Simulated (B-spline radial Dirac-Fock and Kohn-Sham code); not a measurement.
Calculated with a radial B-spline solver, using configuration-average Dirac-Fock orbitals.

Question: This computed X-ray form factor belongs to an atom or ion in its tabulated ground configuration. Which?

| sin θ/λ (Å⁻¹) | f₀ |
| --- | --- |
| 0.14 | 64.089 |
| 0.18 | 62.904 |
| 0.32 | 57.195 |
| 0.73 | 37.994 |
| 1.09 | 26.620 |
| 2.01 | 14.895 |
| 2.46 | 12.524 |
| 3.01 | 9.964 |
| 6.77 | 3.817 |

Answer: Hg¹⁴⁺, with 66 electrons in [Kr] 4d10 4f14 5s2 5p4. f₀ tends to the number of electrons as s goes to zero, which the first rows give only roughly, and the rate of fall reflects the nuclear charge, 80.

Question: This computed X-ray form factor belongs to an atom or ion in its tabulated ground configuration. Which?

```
sin θ/λ (Å⁻¹)      f₀
         0.05  42.972
          0.1  42.888
         0.35  41.663
          0.6  39.259
          0.9  35.306
          1.2  30.865
          2.5  16.991
            3  14.497
            4  10.900
```

Answer: Lr⁶⁰⁺, with 43 electrons in [Kr] 4d7. f₀ tends to the number of electrons as s goes to zero, which the first rows give only roughly, and the rate of fall reflects the nuclear charge, 103.

Question: This computed X-ray form factor belongs to an atom or ion in its tabulated ground configuration. Which?

| sin θ/λ (Å⁻¹) | f₀ |
| --- | --- |
| 0.1 | 7.503 |
| 0.2 | 6.291 |
| 0.6 | 2.321 |
| 0.7 | 1.964 |
| 0.8 | 1.738 |
| 1 | 1.483 |
| 1.1 | 1.399 |
| 1.2 | 1.325 |
| 1.8 | 0.932 |

Answer: F⁺, with 8 electrons in [He] 2s2 2p4. f₀ tends to the number of electrons as s goes to zero, which the first rows give only roughly, and the rate of fall reflects the nuclear charge, 9.

Question: This computed X-ray form factor belongs to an atom or ion in its tabulated ground configuration. Which?

```csv
sin θ/λ (Å⁻¹),f₀
0.15,6.998
0.25,6.994
0.3,6.991
0.4,6.984
0.45,6.979
0.5,6.975
0.6,6.963
5,5.034
6,4.442
```

Answer: Fm⁹³⁺, with 7 electrons in [He] 2s2 2p3. f₀ tends to the number of electrons as s goes to zero, which the first rows give only roughly, and the rate of fall reflects the nuclear charge, 100.

Question: This computed X-ray form factor belongs to an atom or ion in its tabulated ground configuration. Which?

```
sin θ/λ (Å⁻¹)      f₀
         0.05  57.803
         0.15  56.268
         0.25  53.415
          0.4  47.495
          0.7  34.557
          1.4  18.237
          2.5  10.849
            3   8.444
            6   3.810
```

Answer: Ta¹⁵⁺, with 58 electrons in [Kr] 4d10 4f11 5s1. f₀ tends to the number of electrons as s goes to zero, which the first rows give only roughly, and the rate of fall reflects the nuclear charge, 73.
